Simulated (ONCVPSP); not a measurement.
**Pseudopotential generation for cerium: ONCV, PBE, scalar-relativistic.**

ONCVPSP 4.0.1 input, shortened (lines: element, Z, core and valence counts, functional; n l f; lmax; l rc ep ncon nbas qcut; lloc lpopt rc5 dvloc0; l nproj debl; icmod fcfact rcfact), PBE, scalar-relativistic:

```
  Ce 58.00    8    6        4      upf
    1    0    2.00
    2    0    2.00
    2    1    6.00
    3    0    2.00
    3    1    6.00
    3    2   10.00
    4    0    2.00
    4    1    6.00
    4    2   10.00
    4    3    1.00
    5    0    2.00
    5    1    6.00
    5    2    1.00
    6    0    0.50
    3
    0    2.40    0.00    4    9    5.30
    1    2.30    0.00    4    7    5.00
    2    1.30    0.00    5    9   12.80
    3    1.55    0.00    3    8   12.60
    4    5    0.80    4.00
    0    3    0.60
    1    2    0.20
    2    2    3.90
    3    2    1.30
    1    0.20    0.00
```

In the p channel the program set the typed energies aside and used -1.191, 0.250 Ha.

All-electron outer shells of the reference configuration (PBE, scalar-relativistic, ld1.x):

```json
{"shell": "4p", "level (eV)": "-220.34", "outermost node (bohr)": "0.33", "outermost maximum (bohr)": "0.62"}
{"shell": "4d", "level (eV)": "-119.76", "outermost node (bohr)": "0.31", "outermost maximum (bohr)": "0.66"}
{"shell": "5s", "level (eV)": "-49.82", "outermost node (bohr)": "0.75", "outermost maximum (bohr)": "1.37"}
{"shell": "5p", "level (eV)": "-32.42", "outermost node (bohr)": "0.81", "outermost maximum (bohr)": "1.55"}
{"shell": "4f", "level (eV)": "-14.62", "outermost node (bohr)": "–", "outermost maximum (bohr)": "0.71"}
{"shell": "5d", "level (eV)": "-11.62", "outermost node (bohr)": "0.92", "outermost maximum (bohr)": "2.10"}
{"shell": "6s", "level (eV)": "-11.06", "outermost node (bohr)": "1.80", "outermost maximum (bohr)": "3.45"}
```

Q: Does the generator finish with these settings?

A: Yes, a potential is produced and its reference levels are reproduced.

Q: Estimate the cutoffs (Ha) at which the residual kinetic energy of the hardest occupied pseudo-wave falls to 1 and 0.1 mHa per electron.

A: 64 Ha and 72 Ha.

Q: What does a ghost test show?

A: Ghosts flagged at negative energy: s at -362.7 eV, p at -113.3 eV; no localised positive-energy state flagged. A true bound ghost makes a file unfit for plane-wave use.

Q: Tests: 4d10 4f1 5s2 5p6 5d1 6s2; 4d10 4f1 5s2 5p6 5d1 6s1; 4d10 4f1 5s2 5p6 5d1 6s0; 4d10 4f1 5s2 5p6 5d1 6s1.5. Which has the largest error in its energy relative to the reference configuration, and how large is it?

A: 4d10 4f1 5s2 5p6 5d1 6s2, with +1.4 meV (all-electron minus pseudo) on -10.95 eV.

The ONCVPSP run behind this took 5.1 s of wall time on one thread (processor not recorded).
